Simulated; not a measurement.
Results of a calculation; reference values are marked as such.
Correlation energies from several functionals, in hartree. Species: Mg+ [Ne] 3s1; Cu [Ar] 3d10 4s1; As4+ [Ar] 3d10 4s1; Li2+ 1s1; Cm+ [Rn] 5f7 7s2. Level of theory: non-relativistic Kohn-Sham, r2SCAN, spin-polarised, spherical densities, point nucleus; meta-GGA in the generalised Kohn-Sham scheme (a radial shooting solver on a logarithmic mesh with Libxc functionals). Every spin shell is full or empty, so the densities are truly spherical. Functionals are evaluated on that one density, not self-consistently.

| functional | Mg+ | Cu | As4+ | Li2+ | Cm+ |
|---|---|---|---|---|---|
| PW92 | -0.84204 | -2.5449 | -2.7573 | -0.034201 | -10.089 |
| VWN5 | -0.84633 | -2.5572 | -2.7706 | -0.034136 | -10.129 |
| PZ | -0.83889 | -2.5400 | -2.7532 | -0.034326 | -10.093 |
| PBE | -0.38292 | -1.3434 | -1.4474 | -0.0062186 | -6.0130 |
| PBEsol | -0.45222 | -1.5406 | -1.6545 | -0.0086245 | -6.7099 |
| LYP | -0.42803 | -1.3695 | -1.4515 | 0 | -5.1869 |
| P86 | -0.42853 | -1.5265 | -1.6419 | 0.0043580 | -6.7479 |
| PW91 | -0.42158 | -1.4583 | -1.5768 | -0.0077506 | -6.4413 |
| AM05 | -0.75882 | -2.3420 | -2.5476 | -0.029873 | -9.5418 |
| TPSS | -0.38431 | -1.3460 | -1.4489 | 0 | -6.0109 |
| revTPSS | -0.39466 | -1.3687 | -1.4676 | 0 | -6.0582 |
| SCAN | -0.37908 | -1.3647 | -1.4467 | 0 | -6.0782 |
| r2SCAN | -0.38207 | -1.3718 | -1.4560 | 0 | -6.0887 |
| B95 | -0.44221 | -1.5999 | -1.7598 | 0 | -7.5186 |
| Tao-Mo | -0.34501 | -1.2797 | -1.3839 | 0 | -5.8969 |

Cost: 5 timed runs behind this took 0.09 to 0.73 s of wall time each (median 0.25 s), on one thread (processor not recorded).
